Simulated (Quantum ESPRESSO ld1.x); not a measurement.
Question: The radon ion Rn12+, configuration [Xe] 4f14 5d6. All-electron calculation, scalar-relativistic Kohn-Sham, revPBE, spin-unpolarised, spherical densities, point nucleus. Program: ld1.x of Quantum ESPRESSO 7.5. Some entries of the table are withheld. Estimate them.

orbital,occ.,eigenvalue (Ry),r(max) (bohr),<r> (bohr)
1s,2,(1),0.009114,0.01503
2s,2,-1335.78,0.05338,0.06321
2p,6,-1134.44,0.04490,0.05800
3s,2,-339.062,0.1507,0.1631
3p,6,-282.153,0.1519,0.1659
3d,10,-227.813,0.1239,0.1505
4s,2,-92.2676,0.3372,0.3562
4p,6,-73.6228,0.3574,(2)
4d,10,-53.1927,0.3618,0.3977
4f,14,-30.9225,0.3200,0.4042
5s,2,-29.2796,0.7137,0.7535
5p,6,-23.6097,0.7885,0.8386
5d,6,-17.1196,0.8947,0.9698

Answer: 
(1) 1s eigenvalue (Ry): -7266.48
(2) 4p <r> (bohr): 0.3811

Timing: the run behind this took 0.85 s (wall time) on one thread (processor not recorded).
